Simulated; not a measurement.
Exchange energies: the exact (Fock) value of the Kohn-Sham orbitals and density-functional approximations, in hartree. Species: Si2+ [Ne] 3s2; Rg [Rn] 5f14 6d10 7s1. Method: non-relativistic Kohn-Sham, r2SCAN, spin-polarised, spherical densities, point nucleus; meta-GGA in the generalised Kohn-Sham scheme; computed with a radial shooting solver on a logarithmic mesh with Libxc functionals. Every spin shell is full or empty, so the densities are truly spherical. Functionals are evaluated on that one density, not self-consistently.

functional	Si2+	Rg
exact	-19.7609	-586.990
LDA	-18.109	-567.59
B88	-19.770	-587.07
revPBE	-19.757	-585.25
PW86	-19.889	-583.91
WC	-19.434	-583.62
SOGGA	-19.040	-577.54
B86b	-19.792	-586.62
APBE	-19.900	-587.84
TPSS	-19.821	-583.89
SCAN	-19.814	-586.64
r2SCAN	-19.768	-585.40
MS2	-19.803	-582.81

Cost: of two timed runs behind this, the shorter needed 0.18 s of wall time and the longer 0.57 s, on one thread (processor not recorded).
